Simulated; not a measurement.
Program: an electronic-structure code. Geometries: PBE0-D4/def2-TZVP. ΔE: electronic, gas phase. CBS: MP2 limit from def2 TZ/QZ plus the TZ coupled-cluster correction, frozen cores. This one scheme is used for every species. DFT in def2-TZVPP. B3LYP here is the variant with VWN-RPA as its local correlation; programs differ in this. Each species was taken in one conformer, which may not be the lowest.

Reaction (substitution at a C–Cl bond): `C=C(Cl)[SiH2][SiH3]` + NH₃ → `C=C(N)[SiH2][SiH3]` + HCl

| level | ΔE (kJ/mol) | difference from CCSD(T)/CBS |
| --- | --- | --- |
| PBE-D4 | -7.4 | -6.8 |
| PBE0-D4 | -8.9 | -8.3 |
| ωB97M-V | -5.8 | -5.2 |
| B2PLYP | -4.0 | -3.4 |
| PBE | -7.4 | -6.8 |
| r2SCAN | -6.9 | -6.3 |
| PBE0 | -9.0 | -8.4 |
| B3LYP | -6.1 | -5.5 |
| HF/def2-TZVPP | -5.6 | -5.0 |
| MP2/def2-TZVPP | -1.2 | -0.6 |
| CCSD/def2-TZVPP | -4.9 | -4.3 |
| HF/def2-QZVPP | -5.6 | -5.0 |
| MP2/def2-QZVPP | 0.7 | 1.3 |
| HF/CBS(def2) | -5.6 | -5.0 |
| MP2/CBS(def2) | 2.0 | 2.6 |
| CCSD/CBS(def2) | -1.7 | -1.1 |
| CCSD(T)/CBS | -0.6 | 0 |

Largest T1 diagnostic among the species: 0.013.

CCSD(T)/CBS has its own doubt, a few kJ/mol and more with outer-core shells, so smaller differences from it don't rank the levels.

Wall times of runs on species here (2 to 14 atoms): PBE0-D4/def2-TZVPP single point (4 runs), 0.2 to 3.5 s each; CCSD(T)/def2-TZVPP single point (4 runs), 0.25 s to 12 min each. They ran on 2 to 4 threads of various AMD EPYC and Arm Neoverse processors (where recorded). Some hosts were shared, and the program was a development build.
